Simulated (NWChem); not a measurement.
```
           SMILES   formula  geometry optimised at
-  --------------  --------  ---------------------
A   C1(CC1)(F)C#C     C5H5F          PBE0/def2-SVP
B  [S](C)[Mg][Cl]  CH3ClMgS          PBE0/def2-SVP
C  F[Si](F)(Cl)Cl   SiCl2F2          PBE0/def2-SVP
D     [GeH3][Se]I   GeH3SeI          PBE0/def2-SVP
```

### Question
Rank by vertical ionisation energy (ΔSCF), lowest first, as NWChem gives it at PBE/def2-SVP; def2 core potentials past Kr. Flexible species stand in one conformer each, which need not be the lowest.

### Answer
D (8.35 eV), B (8.81 eV), A (9.25 eV), C (11.73 eV)
